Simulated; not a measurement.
The numbers below are computed, except where a source is named.
Dispersion coefficients C6 (hartree bohr^6) between ground-configuration atoms and ions, from the Casimir-Polder integral (3/pi) of alpha_A(iw) alpha_B(iw). Code: a radial shooting solver on a logarithmic mesh with Libxc functionals. Model: scalar-relativistic Kohn-Sham, LDA (Slater exchange, VWN5 correlation), spin-polarised, spherical densities, finite nucleus; open shells are filled with parallel spins first (spin-orbit coupling, left out, can overturn this in heavy ions); Fermi nuclear charge, rms radius of each element as measured or else 0.836 A^(1/3) + 0.57 fm. Response by self-consistent Sternheimer equations with the Hartree and adiabatic LDA kernel, the relativistic mass of each level held fixed and spin-orbit coupling left out. For heavy and open-shell atoms this level of theory can miss by tens of per cent.

| C6 | K | Rf+ | Er | Hg+ | Mg | Si3+ |
|---|---|---|---|---|---|---|
| K | 3220 |  |  |  |  |  |
| Rf+ | 945.9 | 458.9 |  |  |  |  |
| Er | 2318 | 863.0 | 1884 |  |  |  |
| Hg+ | 437.0 | 244.8 | 421.9 | 138.5 |  |  |
| Mg | 1295 | 496.9 | 1075 | 241.4 | 618.1 |  |
| Si3+ | 147.2 | 73.63 | 136.7 | 39.25 | 79.17 | 11.88 |

Static polarisabilities (bohr^3): K ([Ar] 4s1) 254.8, Rf+ ([Rn] 5f14 6d1 7s2) 43.94, Er ([Xe] 4f12 6s2) 134.7, Hg+ ([Xe] 4f14 5d10 6s1) 18.25, Mg ([Ne] 3s2) 70.99, Si3+ ([Ne] 3s1) 6.552. The combination rule 2 Ca Cb / ((alpha_b/alpha_a) Ca + (alpha_a/alpha_b) Cb) gives 73.63 for Si3+-Rf+, against 73.63 from the integral.

Run times: 6 timed runs behind this took 0.31 to 2.6 s of wall time each (median 1.2 s), on one thread (processor not recorded).
